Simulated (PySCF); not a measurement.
Isomers of C5H9BO2, from PySCF 2.14.0, PBE0-D3(BJ)/def2-SVP geometry optimisation, gas phase. One conformer each, no zero-point energy, no frequencies.

Problem. Which is lower in electronic energy at this level?
A. `[CH2:1]=[CH:2][CH2:3]/[CH:4]=[CH:5]\[B:6]([OH:7])[OH:8]` with C1–C2–C3–C4 118°, C2–C3–C4–C5 -119°, C5–B6–O7–H 179°, C5–B6–O8–H 0°: A = 3895, B = 1040, C = 897.4 MHz, dipole 1.25 D
B. BMe2(malonaldehydate) (`CB1(C)OC=CC=O->1`): A = 3180, B = 1862, C = 1665 MHz, dipole 3.87 D

Solution. A. That is `C=CC/C=C\B(O)O`, 8.8 kcal/mol below the other.

```json
{"SMILES": "C=CC/C=C\\B(O)O", "mapped SMILES": "[CH2:1]=[CH:2][CH2:3]/[CH:4]=[CH:5]\\[B:6]([OH:7])[OH:8]", "E (Eh)": "-370.62695", "relative (kcal/mol)": "0.0", "relative (kJ/mol)": "0.0", "dipole (D)": "1.25"}
{"SMILES": "CB1(C)OC=CC=O->1", "mapped SMILES": "–", "E (Eh)": "-370.61297", "relative (kcal/mol)": "8.8", "relative (kJ/mol)": "36.7", "dipole (D)": "3.87"}
```

Of two timed runs behind this (PBE0-D3(BJ)/def2-SVP geometry optimisation; inputs of 17 atoms), the shorter needed 93 s of wall time and the longer 2.1 min, on one thread of Arm Neoverse V1 or Intel Xeon 6975P-C. The hosts were shared with other jobs, which can slow a run.
